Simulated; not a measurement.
Input and output for `C[B@H-]1[NH2+][B@@H-](C)[NH2+]1`.

```yaml
crystal:
  periodic: [false, false, false]
  atoms:
    - {symbol: C, position_ang: [-0.160666, -1.405900, 1.673217]}
    - {symbol: B, position_ang: [0.828384, -0.533941, 0.777436]}
    - {symbol: N, position_ang: [0.623633, -0.758755, -0.798455]}
    - {symbol: B, position_ang: [0.276281, 0.803374, -0.921013]}
    - {symbol: C, position_ang: [-1.187792, 1.082046, -1.486507]}
    - {symbol: N, position_ang: [0.393650, 1.007045, 0.666636]}
    - {symbol: H, position_ang: [-1.213364, -1.298007, 1.377992]}
    - {symbol: H, position_ang: [0.079950, -2.472500, 1.615526]}
    - {symbol: H, position_ang: [-0.094997, -1.128735, 2.730443]}
    - {symbol: H, position_ang: [2.004312, -0.611351, 1.055318]}
    - {symbol: H, position_ang: [-0.139729, -1.379206, -1.038836]}
    - {symbol: H, position_ang: [1.446655, -1.057620, -1.301309]}
    - {symbol: H, position_ang: [1.180531, 1.384082, -1.478800]}
    - {symbol: H, position_ang: [-1.271314, 0.800601, -2.541339]}
    - {symbol: H, position_ang: [-1.446254, 2.144329, -1.426377]}
    - {symbol: H, position_ang: [-1.968336, 0.530711, -0.944517]}
    - {symbol: H, position_ang: [1.090919, 1.673690, 0.964880]}
    - {symbol: H, position_ang: [-0.479765, 1.231538, 1.127305]}
basis:
  gaussian: {orbitals: "6-31G*"}
total_charge: 1
magnetization: {spin_polarized: false, initial_magnetization: 1}
hamiltonian: {xc: {name: wB97X-V}}
output: {forces: true}
```

```sh
$ dft run in.yaml --threads 4 --pin off --events-out ev --progress --plain --max-ram 11315MiB
```

It prints (some lines left out):

```
Functional definition: wB97X-V
1230 factors; integrals over basis functions are off by at most 6.6e-4 eV
350 factors; integrals over basis functions are off by at most 3.6e-6 eV
mean field evaluation 1: about -6583.9844 eV, gradient 6.6e1 eV
mean field evaluation 2: about -6584.2141 eV, gradient 6.6e1 eV
mean field evaluation 4: about -6593.2172 eV, gradient 4.1e0 eV
mean field evaluation 8: about -6593.2745 eV, gradient 1.0e0 eV
mean field evaluation 16: about -6593.6700 eV, gradient 6.2e0 eV
mean field -6593.83060109 eV, -242.3188051313 hartree, gradient 2.3e-5 eV, S^2 0.750000; 4 other end points of the search recorded, 0 dependent functions left out
reference -6593.83059962 eV, -242.3188050772 hartree; 24, 23 occupied and 90, 91 virtual orbitals, 1230 factors
Total energy: -6593.83059962 eV, -242.3188050772 hartree
Atom 0 at    -0.160666    -1.405900     1.673217 Å, force    -1.093769     0.067928    -0.253480 eV/Å
Atom 1 at     0.828384    -0.533941     0.777436 Å, force     0.278708     0.000015     0.043214 eV/Å
Atom 2 at     0.623633    -0.758755    -0.798455 Å, force     0.069216    -0.674630    -0.554054 eV/Å
Atom 3 at     0.276281     0.803374    -0.921013 Å, force     0.228278     0.122249    -0.111701 eV/Å
Atom 4 at    -1.187792     1.082046    -1.486507 Å, force    -0.844185    -0.536700     0.514276 eV/Å
Atom 5 at     0.393650     1.007045     0.666636 Å, force    -0.105286     0.666657     0.559503 eV/Å
Atom 6 at    -1.213364    -1.298007     1.377992 Å, force    -0.162934    -0.131498     0.132882 eV/Å
Atom 7 at     0.079950    -2.472500     1.615526 Å, force     0.233938    -0.068456    -0.309064 eV/Å
Atom 8 at    -0.094997    -1.128735     2.730443 Å, force     0.179699     0.348274     0.036622 eV/Å
Atom 9 at     2.004312    -0.611351     1.055318 Å, force     0.261098     0.470824    -0.526336 eV/Å
Atom 10 at    -0.139729    -1.379206    -1.038836 Å, force    -0.364943    -0.336728    -0.146534 eV/Å
Atom 11 at     1.446655    -1.057620    -1.301309 Å, force     0.468961    -0.178910    -0.293291 eV/Å
Atom 12 at     1.180531     1.384082    -1.478800 Å, force     0.567125    -0.270622     0.414733 eV/Å
Atom 13 at    -1.271314     0.800601    -2.541339 Å, force     0.301363    -0.231927    -0.101524 eV/Å
Atom 14 at    -1.446254     2.144329    -1.426377 Å, force     0.247271     0.184679     0.244307 eV/Å
Atom 15 at    -1.968336     0.530711    -0.944517 Å, force    -0.232035     0.035902    -0.079761 eV/Å
Atom 16 at     1.090919     1.673690     0.964880 Å, force     0.395147     0.387965     0.177010 eV/Å
Atom 17 at    -0.479765     1.231538     1.127305 Å, force    -0.427653     0.144978     0.253199 eV/Å
Dipole moment:     0.103910     0.025146    -0.013980 e Å
```

Hardware: 4 threads of an Intel Xeon Platinum 8375C on a shared host. Wall time 17 s, peak host memory 0.65 GiB.
